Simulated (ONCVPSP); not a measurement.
# Transferability test, ONCV potential for plutonium (Pu)

```json
{
 "Element": "plutonium (Pu)",
 "Generator": "ONCVPSP 4.0.1",
 "Type": "optimised norm-conserving Vanderbilt (ONCV)",
 "Functional": "PBE",
 "Relativity": "scalar-relativistic",
 "Frozen core": "[Xe] 4f14 5d10 6s2",
 "Valence charge": "14",
 "Reference configuration": "5f6 6p6 7s1 7p1",
 "Partial waves": "7s: rc 3.45 bohr, ncon 4, nbas 8, qcut 2 1/bohr, 3 projectors, debl 0.7 Ha; 6p+7p: rc 2.30 bohr, ncon 4, nbas 8, qcut 6.2 1/bohr, 2 projectors; d scattering state at 0.02 Ha: rc 3.55 bohr, ncon 4, nbas 9, qcut 3.2 1/bohr, 2 projectors, debl 3.9 Ha; 5f: rc 1.40 bohr, ncon 4, nbas 9, qcut 12.5 1/bohr, 3 projectors, debl 1.1 Ha",
 "Local potential": "polynomial inside 1.00 bohr (lpopt 5, dvloc0 1 Ha)",
 "Core correction": "polynomial model core, fcfact 0.35"
}
```

In the d channel the program set the typed energies aside and used -0.090, 3.810 Ha.

Energies are relative to the spin-unpolarised reference configuration 5f6 6p6 7s1 7p1; without spin polarisation the order of configurations can differ from experiment. Not all tests gave a result: 1 of 4 tests not solved or not reliable.

| valence configuration | charge | ΔE all-electron (eV) | error AE − PS (meV) |
| --- | --- | --- | --- |
| 5f6 6p6 7s2 7p0 | 0 | -3.006 | -4.5 |
| 5f6 6p6 7s1 7p0 | +1 | 3.323 | -2.4 |
| 5f6 6p6 7s0 7p0 | +2 | 15.043 | -21 |

Levels in the configuration 5f6 6p6 7s2 7p0:

```csv
level,all-electron (eV),pseudo (eV)
5f,-1.972,-2.038
6p,-22.381,-22.410
7s,-3.852,-3.842
```

Note: ghosts flagged at negative energy: s at -330.3 eV, s at -40.5 eV, p at -142.0 eV, d at -51.2 eV; GHOST(+) flagged for s at 83.9 eV, d at 104.3 eV. A true bound ghost makes a file unfit for plane-wave use.

The ONCVPSP run behind this needed 7.8 s (wall time) on one thread (processor not recorded).
